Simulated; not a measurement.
Two isomers of C2H6GeO2: A = `[CH3][GeH2][C](=O)O`, B = `C[C@@H]1[O][Ge@@H]1[OH]`.

Computed with an electronic-structure code on PBE0-D4/def2-TZVP structures; ΔE is electronic, products minus reactants. CBS: MP2 limit from def2 TZ/QZ plus the TZ coupled-cluster correction, frozen cores. Functionals use def2-TZVPP. B3LYP here is the variant with VWN-RPA as its local correlation; programs differ in this. For Ge outer-core shells are correlated without core-valence functions, which leaves a few kJ/mol of doubt a bond. Scalar relativity is left out up to krypton. One conformer a species, not always the lowest.

(1) Which is lower in electronic energy at CCSD(T)/CBS, and by how much? (Estimate.)

(2) Give E(B) − E(A) in kcal/mol with MP2/def2-TZVPP, CCSD(T)/def2-TZVPP, B2PLYP, r2SCAN-D4, B3LYP, ωB97M-V, PBE-D4. (Best estimate.)

Largest T1 diagnostic: 0.014.

Answers

(1) The program gave: A, by 12.4 kcal/mol.

(2) The program gave: MP2/def2-TZVPP 12.5, CCSD(T)/def2-TZVPP 15.0, B2PLYP 16.0, r2SCAN-D4 15.3, B3LYP 18.0, ωB97M-V 16.5, PBE-D4 16.1. None reverses the order clearly.

In def2-TZVPP, CCSD(T) changes the Hartree–Fock value by −7.6 kcal/mol (the triples alone add −0.7 kcal/mol) and MP2 changes it by −10.1 kcal/mol.

Wall-clock times of runs on species here (11 atoms): PBE-D4/def2-TZVPP single point (2 runs), 2.5 to 2.9 s each; CCSD(T)/def2-TZVPP single point (2 runs), 4.5 to 5.6 min each. They ran on 4 threads of Arm Neoverse V1 or Arm Neoverse V2. The hosts were shared, and the program was a development build.
